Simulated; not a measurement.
CH$_{3}$Te, charge +1, singlet, at a GFN2-xTB geometry (a state made from the parent by changing its charge) (all electrons, no relativity); HF/STO-3G.

Input for the program:
Input:
```yaml
crystal:
  periodic: [false, false, false]
  atoms:
    - {symbol: C, position_ang: [-1.78585187, -0.11350895, 0.03121048]}
    - {symbol: Te, position_ang: [0.32967253, 0.01682145, -0.00433466]}
    - {symbol: H, position_ang: [-2.16148071, -0.84754375, -0.69940252]}
    - {symbol: H, position_ang: [-2.16932593, -0.24143550, 1.05604311]}
    - {symbol: H, position_ang: [-2.09705358, 0.89531761, -0.31850103]}
basis:
  gaussian:
    orbitals: STO-3G
hamiltonian:
  xc: hf
total_charge: 1
accuracy: high
```

Output, abridged:

```
Functional definition: HF
485 factors; integrals over basis functions are off by at most 5.0e-9 eV
mean field evaluation 1: about -179213.8059 eV, gradient 8.1e0 eV
mean field evaluation 2: about -179213.8680 eV, gradient 8.1e0 eV
mean field evaluation 4: about -179214.1428 eV, gradient 8.3e-1 eV
mean field evaluation 8: about -179214.1479 eV, gradient 2.1e-7 eV
mean field evaluation 16: about -179214.0825 eV, gradient 1.3e-1 eV
mean field evaluation 32: about -179214.0244 eV, gradient 1.2e-1 eV
mean field -179214.14788126 eV, -6585.9984589237 hartree, gradient 2.1e-8 eV, S^2 0.000000; 2 other end points of the search recorded, 0 dependent functions left out
reference -179214.14788126 eV, -6585.9984589237 hartree; 30, 30 occupied and 5, 5 virtual orbitals, 485 factors
Total energy: -179214.14788126 eV, -6585.9984589237 hartree
```
